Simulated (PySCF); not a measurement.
C3H10O2Si, singlet, at a GFN2-xTB geometry; PBE0/6-31G, IEF-PCM(chloroform) in PySCF.

PySCF was given this input:
```python
from pyscf import gto, scf, dft, solvent

mol = gto.M(
    atom='''
C     2.097242   -0.113721    1.063999
O     0.788090   -0.565261    0.861301
Si   -0.315557    0.000213   -0.186645
C    -0.967349    1.733047    0.277402
C    -1.693908   -1.297158   -0.139022
O     0.432722    0.081110   -1.646735
H     2.095597    0.860639    1.558767
H     2.605372   -0.839909    1.699386
H     2.626575   -0.026358    0.113948
H    -1.306530    1.763255    1.307968
H    -1.805118    2.032705   -0.345493
H    -0.194096    2.489388    0.166239
H    -2.070630   -1.439667    0.866823
H    -2.529774   -0.996285   -0.762532
H    -1.342124   -2.258832   -0.497362
H    -0.043874    0.352280   -2.425511
''',
    basis='6-31g',
    charge=0,
    spin=0,
    verbose=4,
)

mf = dft.RKS(mol)
mf.xc = 'pbe0'
mf = mf.PCM()
mf.with_solvent.method = 'IEF-PCM'
mf.with_solvent.eps = 4.7113
mf.with_solvent.vdw_scale = 1.0
mf.kernel()
```

### Question
Write the output that PySCF gives for this input, abridged.

### Answer

```
PySCF version 2.14.0

[INPUT] verbose = 4
[INPUT] num. atoms = 16
[INPUT] num. electrons = 58
[INPUT] charge = 0
[INPUT] spin (= nelec alpha-beta = 2S) = 0
[INPUT] symmetry False subgroup None
[INPUT] Mole.unit = angstrom
[INPUT] Symbol           X                Y                Z      unit          X                Y                Z       unit  Magmom
[...]
nuclear repulsion = 334.939750009912
number of shells = 52
number of NR pGTOs = 196
number of NR cGTOs = 78
basis = 6-31g
ecp = {}

******** <class 'pyscf.solvent._attach_solvent.PCMRKS'> ********
method = PCMRKS
initial guess = minao
damping factor = 0
level_shift factor = 0
DIIS = <class 'pyscf.scf.diis.CDIIS'>
diis_start_cycle = 1
diis_space = 8
diis_damp = 0
SCF conv_tol = 1e-09
SCF conv_tol_grad = None
SCF max_cycles = 50
direct_scf = True
direct_scf_tol = 1e-13
XC library pyscf.dft.libxc version 7.1.2
    S. Lehtola, C. Steigemann, M. J. T. Oliveira, and M. A. L. Marques,  SoftwareX 7, 1–5 (2018)
XC functionals = pbe0
    C. Adamo and V. Barone,  J. Chem. Phys. 110, 6158 (1999)
    M. Ernzerhof and G. E. Scuseria,  J. Chem. Phys. 110, 5029 (1999)
radial grids:
    Treutler-Ahlrichs [JCP 102, 346 (1995); DOI:10.1063/1.469408] (M4) radial grids

becke partition: Becke, JCP 88, 2547 (1988); DOI:10.1063/1.454033
pruning grids: <function nwchem_prune>
grids dens level: 3
symmetrized grids: False
atomic radii adjust function: <function treutler_atomic_radii_adjust>
small_rho_cutoff = 0
******** <class 'pyscf.solvent.pcm.PCM'> (In testing) ********

WARN: PCM is an experimental feature. It is still in testing.
Features and APIs may be changed in the future.

lebedev_order = 29 (302 grids per sphere)
eps = 4.7113
frozen = False
Set gradient conv threshold to 3.16228e-05
Initial guess from minao.
tot grids = 187784
PCM E_diel = -0.0019575810315529
Solvent Energy = -0.0019575810315529
init E= -560.290214444039
[...]
PCM E_diel = -0.0308591252815954
Solvent Energy = -0.0308591252815954
cycle= 1 E= -559.633195231631  delta_E= 0.657  |g|= 0.93  |ddm|= 3.42
[...]
PCM E_diel = -0.00976497416657471
Solvent Energy = -0.00976497416657471
cycle= 2 E= -559.500272573443  delta_E= 0.133  |g|= 1.26  |ddm|= 1.92
[...]
PCM E_diel = -0.020864859911201
Solvent Energy = -0.020864859911201
cycle= 3 E= -559.803330509321  delta_E= -0.303  |g|= 0.108  |ddm|=  1.2
[...]
PCM E_diel = -0.0201942744112354
Solvent Energy = -0.0201942744112354
cycle= 4 E= -559.805934522741  delta_E= -0.0026  |g|= 0.0253  |ddm|= 0.11
[...]
PCM E_diel = -0.0202078587457394
Solvent Energy = -0.0202078587457394
cycle= 5 E= -559.806096607961  delta_E= -0.000162  |g|= 0.00352  |ddm|= 0.0224
[...]
PCM E_diel = -0.0202034743224236
Solvent Energy = -0.0202034743224236
cycle= 6 E= -559.80609877263  delta_E= -2.16e-06  |g|= 0.00163  |ddm|= 0.00454
[...]
PCM E_diel = -0.0202094073065339
Solvent Energy = -0.0202094073065339
cycle= 7 E= -559.806099264148  delta_E= -4.92e-07  |g|= 0.00032  |ddm|= 0.00158
[...]
PCM E_diel = -0.0202093951533153
Solvent Energy = -0.0202093951533153
cycle= 8 E= -559.806099288745  delta_E= -2.46e-08  |g|= 7.57e-05  |ddm|= 0.000389
[...]
PCM E_diel = -0.020208904646009
Solvent Energy = -0.020208904646009
cycle= 9 E= -559.806099290248  delta_E= -1.5e-09  |g|= 1.19e-05  |ddm|= 8.12e-05
[...]
PCM E_diel = -0.0202090020413778
Solvent Energy = -0.0202090020413778
cycle= 10 E= -559.80609929029  delta_E= -4.18e-11  |g|= 2.77e-06  |ddm|= 1.97e-05
[...]
PCM E_diel = -0.0202089705034404
Solvent Energy = -0.0202089705034404
Extra cycle  E= -559.80609929029  delta_E= 2.27e-13  |g|= 3.29e-06  |ddm|= 5.38e-06
converged SCF energy = -559.80609929029
```
